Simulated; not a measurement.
All-electron atom: neutral californium in [Rn] 5f10 7s1.5 7p0.5 (fractional occupations, a model configuration).

Calculated with a radial shooting solver on a logarithmic mesh with Libxc functionals: scalar-relativistic Kohn-Sham, r2SCAN, spin-polarised, spherical densities, finite nucleus; open shells are filled with parallel spins first (spin-orbit coupling, left out, can overturn this in heavy ions); meta-GGA in the generalised Kohn-Sham scheme; Fermi nuclear charge, rms radius 5.84 fm (estimated from 0.836 A^(1/3) + 0.57 fm).

Energy parts (Ry):
part                        energy
total                  -65833.7983
kinetic                 79586.1396
electron-nucleus      -168644.4423
Hartree                 24284.8246
exchange-correlation    -1060.3202

Orbitals (lengths in bohr, moments of r in powers of bohr; r(90%) holds 90 % of the orbital's charge):
[
 {"orbital": "1s up", "occ.": "1", "eigenvalue (Ry)": "-9968.846", "<r^2>": "0.0002180", "r(90%)": "0.0231", "<1/r>": "138.0"},
 {"orbital": "1s down", "occ.": "1", "eigenvalue (Ry)": "-9968.846", "<r^2>": "0.0002180", "r(90%)": "0.0231", "<1/r>": "138.0"},
 {"orbital": "2s down", "occ.": "1", "eigenvalue (Ry)": "-1913.459", "<r^2>": "0.003226", "r(90%)": "0.0815", "<1/r>": "32.60"},
 {"orbital": "2s up", "occ.": "1", "eigenvalue (Ry)": "-1913.459", "<r^2>": "0.003226", "r(90%)": "0.0815", "<1/r>": "32.60"},
 {"orbital": "2p up", "occ.": "3", "eigenvalue (Ry)": "-1552.047", "<r^2>": "0.002992", "r(90%)": "0.0809", "<1/r>": "26.21"},
 {"orbital": "2p down", "occ.": "3", "eigenvalue (Ry)": "-1552.046", "<r^2>": "0.002992", "r(90%)": "0.0809", "<1/r>": "26.21"},
 {"orbital": "3s up", "occ.": "1", "eigenvalue (Ry)": "-493.9910", "<r^2>": "0.02067", "r(90%)": "0.197", "<1/r>": "11.95"},
 {"orbital": "3s down", "occ.": "1", "eigenvalue (Ry)": "-493.9364", "<r^2>": "0.02067", "r(90%)": "0.197", "<1/r>": "11.95"},
 {"orbital": "3p up", "occ.": "3", "eigenvalue (Ry)": "-394.8317", "<r^2>": "0.02277", "r(90%)": "0.210", "<1/r>": "10.17"},
 {"orbital": "3p down", "occ.": "3", "eigenvalue (Ry)": "-394.7738", "<r^2>": "0.02277", "r(90%)": "0.210", "<1/r>": "10.17"},
 {"orbital": "3d up", "occ.": "5", "eigenvalue (Ry)": "-316.7315", "<r^2>": "0.01910", "r(90%)": "0.198", "<1/r>": "9.353"},
 {"orbital": "3d down", "occ.": "5", "eigenvalue (Ry)": "-316.6872", "<r^2>": "0.01910", "r(90%)": "0.198", "<1/r>": "9.353"},
 {"orbital": "4s up", "occ.": "1", "eigenvalue (Ry)": "-131.0522", "<r^2>": "0.09406", "r(90%)": "0.412", "<1/r>": "5.229"},
 {"orbital": "4s down", "occ.": "1", "eigenvalue (Ry)": "-131.0272", "<r^2>": "0.09409", "r(90%)": "0.413", "<1/r>": "5.228"},
 {"orbital": "4p up", "occ.": "3", "eigenvalue (Ry)": "-98.64616", "<r^2>": "0.1116", "r(90%)": "0.452", "<1/r>": "4.527"},
 {"orbital": "4p down", "occ.": "3", "eigenvalue (Ry)": "-98.63101", "<r^2>": "0.1116", "r(90%)": "0.452", "<1/r>": "4.526"},
 {"orbital": "4d up", "occ.": "5", "eigenvalue (Ry)": "-68.75383", "<r^2>": "0.1210", "r(90%)": "0.479", "<1/r>": "4.083"},
 {"orbital": "4d down", "occ.": "5", "eigenvalue (Ry)": "-68.73425", "<r^2>": "0.1210", "r(90%)": "0.479", "<1/r>": "4.082"},
 {"orbital": "4f up", "occ.": "7", "eigenvalue (Ry)": "-38.19829", "<r^2>": "0.1160", "r(90%)": "0.485", "<1/r>": "3.740"},
 {"orbital": "4f down", "occ.": "7", "eigenvalue (Ry)": "-38.15401", "<r^2>": "0.1159", "r(90%)": "0.485", "<1/r>": "3.740"},
 {"orbital": "5s up", "occ.": "1", "eigenvalue (Ry)": "-30.00135", "<r^2>": "0.3916", "r(90%)": "0.834", "<1/r>": "2.390"},
 {"orbital": "5s down", "occ.": "1", "eigenvalue (Ry)": "-29.85300", "<r^2>": "0.3898", "r(90%)": "0.832", "<1/r>": "2.398"},
 {"orbital": "5p up", "occ.": "3", "eigenvalue (Ry)": "-19.77116", "<r^2>": "0.5020", "r(90%)": "0.950", "<1/r>": "2.043"},
 {"orbital": "5p down", "occ.": "3", "eigenvalue (Ry)": "-19.56510", "<r^2>": "0.4996", "r(90%)": "0.947", "<1/r>": "2.051"},
 {"orbital": "5d up", "occ.": "5", "eigenvalue (Ry)": "-9.65083", "<r^2>": "0.6812", "r(90%)": "1.12", "<1/r>": "1.716"},
 {"orbital": "5d down", "occ.": "5", "eigenvalue (Ry)": "-9.40432", "<r^2>": "0.6793", "r(90%)": "1.12", "<1/r>": "1.721"},
 {"orbital": "6s up", "occ.": "1", "eigenvalue (Ry)": "-4.37083", "<r^2>": "1.900", "r(90%)": "1.86", "<1/r>": "1.019"},
 {"orbital": "6s down", "occ.": "1", "eigenvalue (Ry)": "-4.17990", "<r^2>": "1.941", "r(90%)": "1.88", "<1/r>": "1.006"},
 {"orbital": "6p up", "occ.": "3", "eigenvalue (Ry)": "-1.95846", "<r^2>": "3.053", "r(90%)": "2.39", "<1/r>": "0.7871"},
 {"orbital": "6p down", "occ.": "3", "eigenvalue (Ry)": "-1.83619", "<r^2>": "3.140", "r(90%)": "2.42", "<1/r>": "0.7731"},
 {"orbital": "5f up", "occ.": "7", "eigenvalue (Ry)": "-0.46137", "<r^2>": "1.730", "r(90%)": "1.90", "<1/r>": "1.147"},
 {"orbital": "7s up", "occ.": "1", "eigenvalue (Ry)": "-0.36197", "<r^2>": "17.95", "r(90%)": "5.90", "<1/r>": "0.3133"},
 {"orbital": "7s down", "occ.": "0.5", "eigenvalue (Ry)": "-0.28875", "<r^2>": "18.51", "r(90%)": "5.98", "<1/r>": "0.3093"},
 {"orbital": "5f down", "occ.": "3", "eigenvalue (Ry)": "-0.23708", "<r^2>": "1.927", "r(90%)": "2.02", "<1/r>": "1.121"},
 {"orbital": "7p up", "occ.": "0.5", "eigenvalue (Ry)": "-0.11116", "<r^2>": "37.88", "r(90%)": "8.61", "<1/r>": "0.2134"},
 {"orbital": "7p down", "occ.": "0", "eigenvalue (Ry)": "-0.03754", "<r^2>": "32.41", "r(90%)": "7.72", "<1/r>": "0.2248"}
]

The highest occupied level is 7p up at -1.512 eV. The spin density at the nucleus is 101.1 e/bohr^3 (1s 0.4, 2s -1.2, 3s -26.5, 4s 34.6, 5s -101.0, 6s 88.3, 7s 106.6). Spin moment in Bohr magnetons: 5.

Run time: the run behind this took 0.32 s of wall time on one thread (processor not recorded).
